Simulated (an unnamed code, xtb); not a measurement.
One start, two levels: Al2(mu-H)2(OH)4 (drawn with each hydride bonded to one Al only: bonds 1 Al–Al, 2 Al–H, 4 Al–O, 4 H–O), every atom displaced at random, sigma 0.10 A.

```xyz
12

Al     0.0083     1.0459    -0.9665
Al     0.0790    -0.8315     0.8911
H     -1.3497     0.2414     0.3522
O      0.6883     2.3175    -0.3622
H      0.4519     3.2819     0.0561
O     -0.6030     0.4341    -2.3151
H     -0.8996    -0.1673    -3.1143
H      1.0885    -0.1963    -0.2872
O      0.5522    -0.3910     2.2877
H      0.9647    -0.1515     3.1333
O     -0.3411    -2.3713     0.3119
H     -0.6395    -3.2121     0.0130
```
Charge 0, spin multiplicity 1.

With GFN2-xTB (xtb 6.7.1) the first stationary point (minimum) lies 119.4 kJ/mol below the start; the drawn bonds are there, but each hydride ends terminal on one Al, so there is no H bridge, although H8 lies between the two Al atoms at the start; point group C2h.

Task: What does PBE0-D3(BJ)/def2-TZVP, restricted (unnamed code) give from the same start?

Result: A different structure: the first stationary point (minimum) lies 203.5 kJ/mol below the start; both hydrides end bridging (bonds beyond the drawn ones: Al1–H3, Al2–H8), which gives the doubly bridged Al2(mu-H)2(OH)4; point group Ci.
Distances (Å): Al1–Al2 2.561, Al1–H3 1.728, Al1–O4 1.690, Al1–O6 1.688, Al1–H8 1.745, Al2–H3 1.745, Al2–H8 1.728, Al2–O9 1.688, Al2–O11 1.690, O4–H5 0.955, O6–H7 0.955, O9–H10 0.955, O11–H12 0.955; angles (°): Al2–Al1–H3 42.7, Al2–Al1–O4 113.8, Al2–Al1–O6 122.7, Al2–Al1–H8 42.2, H3–Al1–O4 106.1, H3–Al1–O6 114.9, H3–Al1–H8 84.9, O4–Al1–O6 123.4, O4–Al1–H8 108.6, O6–Al1–H8 112.2, Al1–Al2–H3 42.2, Al1–Al2–H8 42.7, Al1–Al2–O9 122.7, Al1–Al2–O11 113.9 (the first ones only).  Bonds are judged by distance (1.2 times the sum of covalent radii, 1.32 for bridging hydrogen, 1.5 where pieces are held stiffly; atoms across a flat four-ring of two O, N, S or halogen bridges, and doubly bridged s-block atoms, are not joined).
